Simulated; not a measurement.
A set of 12 reactions (redistribution), with CCSD(T)/CBS values in kJ/mol:

```tsv
reaction	ΔE
`C=N[SiH2]F` + `[CH3][V](=[NH])([F])[Cl]` → `C=N[SiH2]C` + `[NH]=[V]([F])([F])[Cl]`	18.7
`CO[Si]([SiH3])(Cl)Cl` + `CC[SiH](O)F` → `CC[SiH](F)[SiH3]` + `CO[Si](O)(Cl)Cl`	13.2
`N[SiH](Cl)O[SiH3]` + `BOC` → `CO[SiH](N)O[SiH3]` + `BCl`	48.8
`[F][GeH2][Cl]` + `[SiH3][O][GaH][Br]` → `[F][GeH2][O][SiH3]` + `[Cl][GaH][Br]`	-18.2
`C[O][AlH][BH]S` + `[SiH3][SiH2]Cl` → `C[O][AlH][Cl]` + `[SiH3][SiH2]BS`	-99.7
`N#[C][Ge]([F])([F])[F]` + `N[SiH](F)CCl` → `N#[C][Ge]([F])([F])[Cl]` + `N[SiH](F)CF`	31.2
`CO[Si]([SiH3])(Cl)Cl` + `C[NH][SnH2][F]` → `F[Si]([SiH3])(Cl)Cl` + `C[NH][SnH2][O]C`	17.5
`FC#C[SeH]` + `N[CH2][GeH3]` → `NC[SeH]` + `FC#[C][GeH3]`	-48.3
`[O]=[V]([OH])([F])[F]` + `C[O][SbH][F]` → `C[O][V](=[O])([OH])[F]` + `[F][SbH][F]`	-20.8
`O[SiH](Cl)O[SiH2]Cl` + `[AlH2][CH2]Cl` → `O[SiH2]O[SiH2]Cl` + `Cl[CH2][AlH][Cl]`	-73.0
`NB(O[SiH3])O[SiH3]` + `NB(S)Cl` → `NB(Cl)O[SiH3]` + `NB(S)O[SiH3]`	3.0
`O[SiH](Cl)O[SiH2]Cl` + `C[Si](F)(F)F` → `F[Si](F)(F)[SiH2]Cl` + `CO[SiH](O)Cl`	256.9
```

Computed with an electronic-structure code on PBE0-D4/def2-TZVP structures; ΔE is electronic, products minus reactants. CBS: MP2 limit from def2 TZ/QZ plus the TZ coupled-cluster correction, frozen cores. This one scheme is used for every species. Functionals use def2-TZVPP. B3LYP here is the variant with VWN-RPA as its local correlation; programs differ in this. Elements past krypton have def2 core potentials. For Br, Ga, Ge, Sb, Se, Sn, V outer-core shells are correlated without core-valence functions, which leaves a few kJ/mol of doubt a bond. Scalar relativity is left out up to krypton. One conformer a species, not always the lowest. Close contacts that the SMILES don't draw, and that count in the energies: Al···Cl 2.46 Å in `Cl[CH2][AlH][Cl]`.

Problem. Give the mean, mean absolute and largest difference (level minus CCSD(T)/CBS, kJ/mol) for: PBE-D4, r2SCAN-D4, PBE0-D4, ωB97X-V, ωB97M-V, PBE, r2SCAN, PBE0, B3LYP, HF/def2-TZVPP, MP2/def2-TZVPP, SCS-MP2/def2-TZVPP, CCSD(T)/def2-TZVPP, HF/def2-QZVPP. (Best estimate.)

Solution. Computed: 
```
             level  mean  mean absolute  largest
            PBE-D4  -3.5            9.5    -35.7
         r2SCAN-D4  -2.9            5.5    -26.8
           PBE0-D4  -2.0            6.4    -21.0
           ωB97X-V  -1.0            5.1    -17.0
           ωB97M-V   0.5            3.5    -10.3
               PBE  -4.3            9.5    -35.3
            r2SCAN  -3.1            5.6    -26.7
              PBE0  -2.7            6.3    -20.8
             B3LYP  -2.4            5.0    -15.8
     HF/def2-TZVPP   0.3            5.8     14.9
    MP2/def2-TZVPP  -0.2            4.1    -16.7
SCS-MP2/def2-TZVPP  -0.2            2.8    -11.2
CCSD(T)/def2-TZVPP  -0.9            2.0      6.4
     HF/def2-QZVPP   0.7            5.8     15.8
```

The largest T1 diagnostic in the set is 0.032, for `[O]=[V]([OH])([F])[F]` (customary mark 0.02).

CCSD(T)/CBS is a level of theory with its own doubt, and the functionals carry their triple-zeta basis error, so these figures describe this set and don't rank the functionals.

Wall-clock times of runs on species here (4 to 15 atoms): PBE-D4/def2-TZVPP single point (46 runs), 0.6 to 15 s each on 2 to 4 threads, plus one NVIDIA H100 GPU for 7 of the runs; r2SCAN-D4/def2-TZVPP single point (46 runs), 1.1 to 21 s each on 2 to 4 threads, plus one NVIDIA H100 GPU for 7 of the runs; CCSD(T)/def2-QZVPP single point (3 runs), 4.7 to 24 s each on 2 threads, plus one NVIDIA H100 GPU for 2 of the runs; wB97M-V/def2-TZVPP single point (46 runs), 1.9 to 52 s each on 2 to 4 threads, plus one NVIDIA H100 GPU for 7 of the runs; PBE0-D4/def2-TZVP relaxation (46 runs), 3.1 s to 2.7 min each on 2 to 4 threads, plus one NVIDIA H100 GPU for 10 of the runs; PBE0-D4/def2-TZVP vibrational analysis (36 runs), 3.1 s to 4.4 min each on 2 to 4 threads, plus one NVIDIA H100 GPU for 3 of the runs. They ran on various AMD EPYC, Arm Neoverse and Intel Xeon processors (where recorded). Some hosts and some GPUs were shared, and the program was a development build.
